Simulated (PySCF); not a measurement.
## Spinor energies of Pu⁷²⁺ (plutonium, charge +72)

Start: [Ar] 3d4; 3d3/2 filled at m_j = -3/2, -1/2, +1/2, +3/2. Calculated with PySCF 2.14 in an even-tempered Gaussian basis (15 s from 27 bohr⁻², ratio 2.8; 13 p from 35 bohr⁻², ratio 2.8; 8 d from 35 bohr⁻², ratio 2.8; 3 f from 110 bohr⁻², ratio 3): generalised Hartree-Fock with the X2C-1e Hamiltonian and a Gaussian nucleus; one run each with spin-orbit coupling (SO) switched off, then screened by Boettger's factors.

| spinor shell | electrons | ε, spin-free (eV) | ε, screened SO (eV) | weight of nominal j (screened SO) | rms radius, screened SO (bohr) |
| --- | --- | --- | --- | --- | --- |
| 1s1/2 | 2 | -128323.7 | -128219.6 | 1.000 | 0.0148 |
| 2s1/2 | 2 | -28870.3 | -28829.9 | 1.000 | 0.0595 |
| 2p1/2 | 2 | -24857.4 | -28052.5 | 1.000 | 0.0498 |
| 2p3/2 | 4 | -24857.4 | -23715.7 | 1.000 | 0.0593 |
| 3s1/2 | 2 | -10999.6 | -10986.5 | 1.000 | 0.148 |
| 3p1/2 | 2 | -9842.0 | -10686.5 | 1.000 | 0.139 |
| 3p3/2 | 4 | -9842.0 | -9529.3 | 1.000 | 0.157 |
| 3d3/2 | 4 | -9025.8 | -9141.2 | 1.000 | 0.133 |

| quantity | spin-free | screened SO |
| --- | --- | --- |
| E (hartree) | -23739.11303 | -23851.99397 |
| M_J | 0 | 0 |
| ⟨J²⟩ | 4.000 | 0.000 |
| ⟨L²⟩ | 6.000 | 2.578 |
| ⟨S²⟩ | 6.000 | 2.578 |

Breit and QED terms are absent; they matter most for the inner s and p1/2 levels.

Densities and radii are taken from the X2C orbitals without a picture-change correction, which distorts them close to the nucleus.

Without spin-orbit coupling the j labels of p, d and f shells carry no meaning; the spin-free column gives the mean over the occupied spinors of each nl shell, and its ⟨J²⟩ belongs to a mixture of degenerate components.

Run times: of two timed runs behind this, the shorter took 5.1 s of wall time and the longer 10 s, on one thread of AMD EPYC 7B13. The hosts were shared with other jobs, which can slow a run. Work shared with other runs, such as the integrals, isn't counted.
